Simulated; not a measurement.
Program: an electronic-structure code. Geometries: PBE0-D4/def2-TZVP. ΔE: electronic, gas phase. CCSD(T)/CBS adds triple-zeta CCSD(T) − MP2 to the extrapolated MP2 energy (def2 sets, frozen cores). This one scheme is used for every species. DFT in def2-TZVPP. HSE06 is defined as in plane-wave codes. Elements past krypton have def2 core potentials. For Br, Sn outer-core shells are correlated without core-valence functions, which leaves a few kJ/mol of doubt a bond. Scalar relativity is left out up to krypton. Each species was taken in one conformer, which may not be the lowest.

Consider the redistribution: `[F][Sn][Cl]` + `CCB(Cl)Br` → `[F][Sn][Br]` + `CCB(Cl)Cl`.

`[F][Sn][Cl]`:

```xyz
3

F     0.430    1.127   -1.036
Sn   -0.431    0.592    0.613
Cl    0.001   -1.720    0.423
```

`CCB(Cl)Br`:

Z-matrix (Å, degrees):
```
C
C 1 1.522
H 1 1.092 2 111.1
H 1 1.092 2 111.3 3 120.2
H 1 1.092 2 111.3 3 -120.2
B 2 1.556 1 117.5 3 179.9
H 2 1.099 1 110.9 3 -57.1
H 2 1.099 1 110.9 3 57.2
Br 6 1.919 2 119.5 1 179.6
Cl 6 1.744 2 122.8 1 -0.4
```

`[F][Sn][Br]`:

Cartesian coordinates in Å:
```
F 0.694 0.013 1.471
Sn 0.878 0.047 -0.456
Br -1.572 -0.060 -1.015
```

`CCB(Cl)Cl`:

Cartesian coordinates in Å:
```
C 1.045 0.693 -0.168
C -0.228 0.186 0.495
B -1.011 -0.953 -0.221
Cl -0.483 -1.650 -1.735
Cl -2.483 -1.583 0.494
H 0.842 1.090 -1.165
H 1.778 -0.108 -0.282
H 1.506 1.487 0.421
H -0.943 1.007 0.647
H -0.024 -0.168 1.514
```

| level | ΔE (eV) |
| --- | --- |
| PBE-D4 | -0.24 |
| revPBE-D4 | -0.23 |
| r2SCAN-D4 | -0.24 |
| PBE0 | -0.25 |
| r2SCANh | -0.25 |
| r2SCAN0 | -0.25 |
| HSE06 | -0.25 |
| HF/def2-SVP | -0.32 |

What does CCSD(T)/CBS give? (Best estimate.)

The calculation gave: -0.21 eV. The listed levels differ from it by -0.03, -0.02, -0.03, -0.04, -0.04, -0.04, -0.04, -0.11 eV.

Largest T1 diagnostic among the species: 0.016.

In def2-TZVPP, CCSD(T) changes the Hartree–Fock value by +0.07 eV (the triples alone add +0.01 eV) and MP2 changes it by +0.09 eV. Leaving LDA and LC-ωPBE aside and taking each functional with its dispersion term where it has one, the values, not all of them listed here, spread over 0.04 eV, from BHLYP-D4 to B97M-V. At CCSD(T), def2-SVP lies −0.13 eV from the extrapolated value and def2-TZVPP +0.00 eV.

CCSD(T)/CBS has its own doubt, a few kJ/mol and more with outer-core shells, so smaller differences from it don't rank the levels.

Wall times of runs on species here (3 to 10 atoms): revPBE-D4/def2-TZVPP single point (4 runs), 0.9 to 2.4 s each; PBE0-D4/def2-TZVPP single point (4 runs), 1.4 to 4 s each; BHLYP-D4/def2-TZVPP single point (4 runs), 1.4 to 4 s each; r2SCAN-D4/def2-TZVPP single point (4 runs), 2.5 to 5.5 s each; PBE0-D4/def2-TZVP relaxation (4 runs), 10 to 33 s each; PBE0-D4/def2-TZVP vibrational analysis (4 runs), 23 s to 2.9 min each. They ran on 2 to 4 threads of Arm Neoverse V1 (where recorded). Some hosts were shared, so the times are rough. The program was a development build.
